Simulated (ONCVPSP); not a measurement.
## What one change does to a pseudopotential (Pu (Z = 94), ONCV)

| Quantity | Value |
| --- | --- |
| Element | plutonium (Pu) |
| Generator | ONCVPSP 4.0.1 |
| Type | optimised norm-conserving Vanderbilt (ONCV) |
| Functional | PBEsol |
| Relativity | scalar-relativistic |
| Frozen core | [Xe] 4f14 5d10 |
| Valence charge | 16 |
| Reference configuration | 5f6 6s2 6p6 7s1 (charge +1) |
| Partial waves | 6s+7s: rc 2.05 bohr, ncon 3, nbas 6, qcut 4.8 1/bohr, 2 projectors; 6p: rc 2.15 bohr, ncon 4, nbas 8, qcut 6.6 1/bohr, 2 projectors, debl 3.2 Ha; d scattering state at 0.1 Ha: rc 2.25 bohr, ncon 4, nbas 8, qcut 5 1/bohr, 2 projectors, debl 2.7 Ha; 5f: rc 1.40 bohr, ncon 3, nbas 8, qcut 14.1 1/bohr, 2 projectors, debl 1.4 Ha |
| Local potential | polynomial inside 0.95 bohr (lpopt 5, dvloc0 0 Ha) |
| Core correction | Teter function, parameters optimised by the program |

In the d channel the program set the typed energies aside and used 0.050, 2.750 Ha.

Change: s: qcut 5.8.

Cutoffs: the cutoffs (Ha) at which the residual kinetic energy of the hardest occupied pseudo-wave falls to 1 and 0.1 mHa per electron; they do not see the model core or the augmentation charge, which bear on the density cutoff. Errors are all-electron minus pseudo energies relative to the spin-unpolarised reference configuration.

Q: Predict the effect on cutoff, ghosts and configuration errors.

A: The potential gets neither clearly harder nor softer (61 Ha and 70 Ha → 61 Ha and 70 Ha); both files keep a bound ghost (p, s); of the 4 tests that both files solve, the error grows in 0 and shrinks in 1 by more than 15 % and 0.3 meV (median size 7.4 → 6.6 meV); the range in which the s phases agree widens (upper end 3.1 → 4.3).

```csv
quantity,base,changed
"cutoff, loose",61 Ha,61 Ha
"cutoff, tight",70 Ha,70 Ha
loose cutoff by channel,"s 9.4 Ha, p 14 Ha, f 61 Ha","s 12 Ha, p 14 Ha, f 61 Ha"
bound ghosts,"s, p","s, p"
GHOST(+) flags under 300 eV,"d at 4.7 eV, s at 103.3 eV","d at 4.7 eV, s at 141.3 eV"
"error for 5f6 6s2 6p6 7s2, meV [ΔE -6.36 eV]",+4.9,+4.7
"error for 5f6 6s2 6p6 7s0, meV [ΔE 11.65 eV]",-7.8,-7.9
"error for 5f5 6s2 6p6 7s0, meV [ΔE 33.34 eV]",-7.1,-5.3
"error for 5f6 6s2 6p5 7s2, meV [ΔE 20.57 eV]",-59,-55
s: phases at 2.09 bohr within 0.05 rad from the reference energy up to (Ha; the scan ends near 5),3.1,4.3
p: phases at 2.19 bohr within 0.05 rad from the reference energy up to (Ha; the scan ends near 5),to the end of the scan,to the end of the scan
d: phases at 2.28 bohr within 0.05 rad from the reference energy up to (Ha; the scan ends near 5),to the end of the scan,to the end of the scan
f: phases at 1.42 bohr within 0.05 rad from the reference energy up to (Ha; the scan ends near 5),to the end of the scan,to the end of the scan
"rms error of d²Exc/dni dnj with the model core, mHa",0.95,0.64
```

 A true bound ghost makes a file unfit for plane-wave use even where its test errors are small: the radial tests pick states by their node count and pass the ghost by.

The phases are scanned on a grid, which can step over a narrow ghost, so a range of agreement may be shorter than given.

Timing: of two timed runs behind this, the shorter took 13 s of wall time and the longer 14 s, on one thread (processor not recorded).
